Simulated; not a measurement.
Species: the thorium ion Th4+. Configuration: [Rn] (the NIST ground configuration).

Method: Dirac Kohn-Sham, LDA (Slater exchange, Perdew-Wang correlation), spin-unpolarised, spherical densities, finite nucleus; Fermi nuclear charge, rms radius 5.7848 fm; computed with a radial shooting solver on a logarithmic mesh with Libxc functionals.

Energy parts (hartree):
| part | energy |
|---|---|
| total | -26506.2776 |
| kinetic | 32042.7732 |
| electron-nucleus | -67924.4499 |
| Hartree | 9820.1795 |
| exchange-correlation | -444.7804 |

Orbitals (lengths in bohr, moments of r in powers of bohr; <r^-3> diverges for s and p1/2; r(max) is where P^2 peaks; r(90%) holds 90 % of the orbital's charge):
| orbital | occ. | eigenvalue (hartree) | r(90%) | r(max) | <r^4> | <r^-3> |
|---|---|---|---|---|---|---|
| 1s1/2 | 2 | -4028.333 | 0.0261 | 0.008460 | 2.209e-07 | - |
| 2s1/2 | 2 | -747.3222 | 0.0924 | 0.05024 | 0.00003031 | - |
| 2p1/2 | 2 | -721.0303 | 0.0802 | 0.03602 | 0.00001740 | - |
| 2p3/2 | 4 | -595.0175 | 0.0933 | 0.04470 | 0.00003173 | 32600 |
| 3s1/2 | 2 | -188.1804 | 0.225 | 0.1417 | 0.001080 | - |
| 3p1/2 | 2 | -176.0504 | 0.216 | 0.1312 | 0.0009179 | - |
| 3p3/2 | 4 | -147.1953 | 0.241 | 0.1485 | 0.001423 | 8005 |
| 3d3/2 | 4 | -127.4929 | 0.216 | 0.1144 | 0.0009062 | 1422 |
| 3d5/2 | 6 | -121.5653 | 0.223 | 0.1190 | 0.001029 | 1108 |
| 4s1/2 | 2 | -48.18632 | 0.476 | 0.3157 | 0.02225 | - |
| 4p1/2 | 2 | -42.73104 | 0.479 | 0.3117 | 0.02275 | - |
| 4p3/2 | 4 | -35.28419 | 0.530 | 0.3457 | 0.03409 | 2084 |
| 4d3/2 | 4 | -26.45684 | 0.541 | 0.3338 | 0.03634 | 345.4 |
| 4d5/2 | 6 | -25.07862 | 0.556 | 0.3437 | 0.04071 | 262.0 |
| 4f5/2 | 6 | -13.48768 | 0.572 | 0.2938 | 0.04569 | 63.52 |
| 4f7/2 | 8 | -13.13622 | 0.580 | 0.2982 | 0.04831 | 59.61 |
| 5s1/2 | 2 | -11.57547 | 0.986 | 0.6606 | 0.4170 | - |
| 5p1/2 | 2 | -9.48733 | 1.04 | 0.6812 | 0.5074 | - |
| 5p3/2 | 4 | -7.76789 | 1.15 | 0.7535 | 0.7676 | 479.4 |
| 5d3/2 | 4 | -4.69645 | 1.33 | 0.8214 | 1.353 | 64.56 |
| 5d5/2 | 6 | -4.44322 | 1.37 | 0.8456 | 1.531 | 48.35 |
| 6s1/2 | 2 | -2.87868 | 2.14 | 1.408 | 9.267 | - |
| 6p1/2 | 2 | -2.25981 | 2.38 | 1.531 | 14.04 | - |
| 6p3/2 | 4 | -1.94674 | 2.65 | 1.707 | 21.36 | 86.50 |
| 5f5/2 | 0 | -1.34185 | 2.27 | 1.128 | 11.33 | 5.169 |
| 5f7/2 | 0 | -1.31474 | 2.31 | 1.148 | 12.17 | 4.774 |
| 7s1/2 | 0 | -1.07444 | 4.36 | 2.989 | 159.8 | - |

The highest occupied level is 6p3/2 at -52.974 eV. Summed over all electrons, <r^2> = 47.36 bohr^2, which gives a Langevin (diamagnetic) susceptibility term of -37.5 x 10^-6 cm^3/mol. The density falls to 0.001 e/bohr^3 at r = 3.50 bohr. The electron density at the nucleus is 5.194e+06 e/bohr^3.

The run behind this needed 0.24 s of wall time on one thread (processor not recorded).
